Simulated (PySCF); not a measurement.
H₇B₃N₃, doublet, at a GFN2-xTB geometry of the parent state (a state made from the parent by changing its charge; the spin is typed, not shown lowest); SVWN5/6-31G (PySCF).

The PySCF input:
```python
from pyscf import gto, scf, dft

mol = gto.M(
    atom='''
B     0.86251219   -1.19327684    0.20470020
N     1.39506126    0.13710217    0.26582380
B     0.66986180    1.29721651    0.08876115
N    -0.82466883    1.14092094   -0.19571883
B    -1.41304089   -0.26903579   -0.26514000
N    -0.54097915   -1.31871608   -0.06312431
H     1.53770716   -2.12740221    0.36494437
H     2.38574493    0.21228932    0.45529505
H     1.11296446    2.37378670    0.14057704
H    -1.03809559    1.62294398   -1.07286357
H    -1.34412975    1.67284054    0.50748952
H    -2.55236918   -0.38238491   -0.48219127
H    -0.90438046   -2.26174200   -0.10372250
''',
    basis='6-31g',
    spin=1,
    verbose=4,
)

mf = dft.ROKS(mol)
mf.xc = 'lda,vwn'
mf.kernel()
mf.analyze()
```

Question: What does PySCF print? Leave out banner, timings and long lists.

Answer: 
```
PySCF version 2.14.0

[INPUT] verbose = 4
[INPUT] num. atoms = 13
[INPUT] num. electrons = 43
[INPUT] charge = 0
[INPUT] spin (= nelec alpha-beta = 2S) = 1
[INPUT] symmetry False subgroup None
[INPUT] Mole.unit = angstrom
[INPUT] Symbol           X                Y                Z      unit          X                Y                Z       unit  Magmom
[...]
nuclear repulsion = 206.997564516937
number of shells = 44
number of NR pGTOs = 160
number of NR cGTOs = 68
basis = 6-31g
ecp = {}

******** <class 'pyscf.dft.roks.ROKS'> ********
method = ROKS
initial guess = minao
damping factor = 0
level_shift factor = 0
DIIS = <class 'pyscf.scf.diis.CDIIS'>
diis_start_cycle = 1
diis_space = 8
diis_damp = 0
SCF conv_tol = 1e-09
SCF conv_tol_grad = None
SCF max_cycles = 50
direct_scf = True
direct_scf_tol = 1e-13
num. doubly occ = 21  num. singly occ = 1
XC library pyscf.dft.libxc version 7.1.2
    S. Lehtola, C. Steigemann, M. J. T. Oliveira, and M. A. L. Marques,  SoftwareX 7, 1–5 (2018)
XC functionals = lda,vwn
    P. A. M. Dirac,  Math. Proc. Cambridge Philos. Soc. 26, 376 (1930)
    F. Bloch,  Z. Phys. 57, 545 (1929)
    S. H. Vosko, L. Wilk, and M. Nusair,  Can. J. Phys. 58, 1200 (1980)
radial grids:
    Treutler-Ahlrichs [JCP 102, 346 (1995); DOI:10.1063/1.469408] (M4) radial grids

becke partition: Becke, JCP 88, 2547 (1988); DOI:10.1063/1.454033
pruning grids: <function nwchem_prune>
grids dens level: 3
symmetrized grids: False
atomic radii adjust function: <function treutler_atomic_radii_adjust>
small_rho_cutoff = 0
Set gradient conv threshold to 3.16228e-05
tot grids = 152504
init E= -241.542297179489
[...]
cycle= 1 E= -240.743508758285  delta_E= 0.799  |g|= 0.641  |ddm|= 2.56

WARN: HOMO 0.0244296242006574 >= LUMO 0.017168594922778

cycle= 2 E= -240.432693248375  delta_E= 0.311  |g|= 1.26  |ddm|=  1.6
[...]
cycle= 3 E= -240.851672139732  delta_E= -0.419  |g|= 0.201  |ddm|= 1.12
[...]
cycle= 4 E= -240.863151818623  delta_E= -0.0115  |g|= 0.0576  |ddm|= 0.193
[...]
cycle= 5 E= -240.863862569152  delta_E= -0.000711  |g|= 0.0253  |ddm|= 0.0617
[...]
cycle= 6 E= -240.8640264104  delta_E= -0.000164  |g|= 0.00344  |ddm|= 0.0238
[...]
cycle= 7 E= -240.864030364419  delta_E= -3.95e-06  |g|= 0.00135  |ddm|= 0.0048
[...]
cycle= 8 E= -240.864030949684  delta_E= -5.85e-07  |g|= 0.000355  |ddm|= 0.00183
[...]
cycle= 9 E= -240.864031007758  delta_E= -5.81e-08  |g|= 2.72e-05  |ddm|= 0.00047
[...]
cycle= 10 E= -240.864031007877  delta_E= -1.19e-10  |g|= 2.07e-05  |ddm|= 7.88e-05
[...]
Extra cycle  E= -240.864031003799  delta_E= 4.08e-09  |g|= 8.59e-05  |ddm|= 0.000239
converged SCF energy = -240.864031003799
**** SCF Summaries ****
Total Energy =                        -240.864031003798743
Nuclear Repulsion Energy =             206.997564516937359
One-electron Energy =                 -737.449078102760382
Two-electron Energy =                  289.587482582024279
Two-electron Coulomb Energy =          323.076945523455663
DFT Exchange-Correlation Energy =      -33.489462941431398
HOMO-LUMO gap [eV] =                     0.849988534605748
**** MO energy ****
                Roothaan           | alpha              | beta
[...]
 ** Mulliken pop on meta-lowdin orthogonal AOs  **
 ** Mulliken pop  **
 ** Mulliken atomic charges  **
charge of    0B =     -0.15804
charge of    1N =     -0.20568
charge of    2B =     -0.15226
charge of    3N =     -0.20479
charge of    4B =     -0.15203
charge of    5N =     -0.20566
charge of    6H =      0.01433
charge of    7H =      0.24995
charge of    8H =      0.02184
charge of    9H =      0.26028
charge of   10H =      0.26028
charge of   11H =      0.02183
charge of   12H =      0.24995
Dipole moment(X, Y, Z, Debye): -1.54583,  2.13609, -0.36683
```
